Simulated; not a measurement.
Gas-phase electronic energies from the program, PBE0-D4/def2-TZVP geometries. CCSD(T)/CBS is the MP2 limit (def2-TZVPP, def2-QZVPP) plus CCSD(T) − MP2 in def2-TZVPP, frozen cores. Functionals use def2-TZVPP. HSE06 is defined as in plane-wave codes. Each species was taken in one conformer, which may not be the lowest.

Reaction (ligand exchange at the Al–C bond): `C=N[CH]([AlH2])[SiH3]` + `C#C[SiH2]P` → `C#C[SiH2][PH][AlH2]` + `C=NC[SiH3]`

| level | ΔE (kJ/mol) |
| --- | --- |
| HSE06-D4 | -99.5 |
| revPBE | -87.3 |

(1) What does CCSD(T)/CBS give? (An estimate is asked.)

(2) What do rigid-rotor, harmonic-oscillator terms from PBE0-D4/def2-TZVP frequencies (298.15 K, 1 bar) make of the CCSD(T)/CBS value? (Best estimate.)

Largest T1 diagnostic among the species: 0.014.

Results:

(1) The calculation gave: -91.1 kJ/mol. The listed levels differ from it by -8.4, 3.8 kJ/mol.

(2) Computed: ΔZPE = +11.9 kJ/mol, ΔH = -82.1 kJ/mol, ΔS = -33 J/(mol·K), ΔG = -72.3 kJ/mol.

From PBE to PBE0 (25 % exact exchange), in def2-TZVPP and without D4, ΔE moves by −4.3 kJ/mol. Leaving LDA and LC-ωPBE aside and taking each functional with its dispersion term where it has one, the values, not all of them listed here, spread over 24.3 kJ/mol, from PBE0-D4 to BLYP-D4. LDA lies −10.0 kJ/mol from PBE without D4.

CCSD(T)/CBS has its own doubt, a few kJ/mol and more with outer-core shells, so smaller differences from it don't rank the levels.

Wall-clock times of runs on species here (9 to 13 atoms): BLYP-D4/def2-TZVPP single point (4 runs), 2.4 to 3 s each; PBE0-D4/def2-TZVPP single point (4 runs), 3.4 to 4.2 s each; PBE0-D4/def2-TZVP relaxation (4 runs), 33 to 56 s each; PBE0-D4/def2-TZVP vibrational analysis (4 runs), 2.7 to 3.3 min each. They ran on 2 to 4 threads of Arm Neoverse V1 or Arm Neoverse V2. The hosts were shared, so the times are rough. The program was a development build.
